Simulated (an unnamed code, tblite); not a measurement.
Species of one formula, C14H10CrO4P2 (singlet), each relaxed with PBE-D4/def2-SVP in the unnamed code.

The xTB rows come from tblite. Correlated methods freeze 33 core orbitals; core or outer-core shells of Cr are correlated, in sets that lack core-valence functions. Single mean-field runs in def2-TZVP are fitted with def2-universal-jkfit.

Run but left out: HF/STO-3G (A: restricted singlet, unstable in another Hartree–Fock run and untested here); HF/def2-SVP, MP2/def2-SVP (A: restricted singlet, unstable towards broken spin symmetry).

A: The restricted singlet is unstable towards broken spin symmetry in Hartree–Fock (as tested in another run); at PBE-D4/def2-SVP, PBE-D4/def2-TZVP, r2SCAN-D4/def2-TZVP, PBE0-D4/def2-SVP and others this wasn't settled. B: The restricted singlet is unstable towards broken spin symmetry in Hartree–Fock (as tested in another run); at PBE-D4/def2-SVP, PBE-D4/def2-TZVP, r2SCAN-D4/def2-TZVP, PBE0-D4/def2-SVP and others this wasn't settled.

Other spin states weren't relaxed.

A: cis-Cr(phosphinine)2(CO)4 (C₁₄H₁₀CrO₄P₂)

B: trans-Cr(phosphinine)2(CO)4 (C14H10CrO4P2)

Task: Estimate their order by electronic energy at PBE0-D4/def2-TZVP, counted from the lowest.

Result: A (0.0) < B (1.7), in kcal/mol.

Task: Do the other levels pick the same lowest one?

Result: All that were run do. Energies above each level's lowest (kcal/mol):

| level | A | B |
| --- | --- | --- |
| GFN1-xTB | 0.0 | 2.9 |
| GFN2-xTB | 0.0 | 5.8 |
| PBE-D4/def2-SVP | 0.0 | 1.8 |
| PBE-D4/def2-TZVP | 0.0 | 1.5 |
| r2SCAN-D4/def2-TZVP | 0.0 | 1.3 |
| PBE0-D4/def2-SVP | 0.0 | 2.0 |
| PBE0-D4/def2-TZVP | 0.0 | 1.7 |
| r2SCAN0-D4/def2-TZVP | 0.0 | 1.5 |
| RPA@PBE/def2-SVP | 0.0 | 1.2 |
Point groups (tolerance 0.1 Å): A not assigned, B not assigned. A and B have the same bonds, so they are conformers or stereoisomers.

Cost: timed runs behind this (inputs of 31 atoms), on AMD EPYC 7R13. Among them: r2SCAN0-D4/def2-TZVP single point in the unnamed code (2 runs), 5 to 6 s each on one NVIDIA H100 GPU, with 2 threads. The times give a sense of scale. The hosts and some GPUs were shared with other jobs. The unnamed code was a development build.
